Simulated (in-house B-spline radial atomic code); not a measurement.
# RPA and G0W0 on Hartree-Fock: the rutherfordium ion Rf⁴⁺

Configuration [Rn] 5f14, mean-field start Hartree-Fock. Computed with an all-electron radial atomic-structure program (B-spline basis): all electrons, scalar-relativistic (spin-free one-electron X2C), finite nucleus, each spin shell either full or empty, empty states to l = 9 with an (l + 1/2)⁻⁴ tail; G0W0 by contour deformation at full frequency.

Without the two-electron picture change, the correlation of inner shells comes somewhat too large for so heavy an element.

Command:
```bash
python run_gw.py task.json out
```
Settings (radii: box in bohr, nucleus in fm):
```
Z                        104
electrons                100
configuration            [Rn] 5f14
hamiltonian              x2c
method                   hf
lmax                     9
rms_radius               5.95324
spin_polarised           False
box_radius               11.96
intervals                67
```

Run time, properties included: 4.3 s on 1 thread of Intel(R) Xeon(R) 6975P-C (shared host).

Energies (hartree):

| term | value |
| --- | --- |
| mean-field total | -38514.18609 |
| Hartree-Fock functional on these orbitals | -38514.18608 |
| direct second order | -10.434 |
| second-order exchange | 2.5297 |
| SOSEX correction | 2.4033 |

Task: What is the RPA correlation energy, and what remains with SOSEX?

Result: RPA gives -9.2972 hartree (-2.53 eV per electron); RPA + SOSEX gives -6.8939, and the second-order doubles (MP2) -7.9043 hartree. SOSEX takes back 26 % of the RPA value.

Quasi-particle levels (eV):

```
level  occupied  mean field  Σx - vxc     Σc  QP weight    G0W0
   5f       yes      -66.06      0.00      ?          ?       ?
   6p       yes      -79.60      0.00  -0.88      0.970  -80.48
   7s        no      -30.43      0.00  -1.21      0.989  -31.63
```

G0W0 = mean field + (Σx - vxc) + Σc, with Σc (partial-wave tail included) taken at the quasi-particle energy. Only the outer levels were computed. Levels of low weight are left out.

Task: Where does G0W0 put 5f?

Result: At -65.41 eV, with Σc = 0.64 eV and a quasi-particle weight of 0.958. The tabulated removal energy is 64 ± 1.9 eV (NIST, tabulated theory); the calculation leaves out spin-orbit coupling, Breit and QED terms, and what these don't explain is the method's own error.
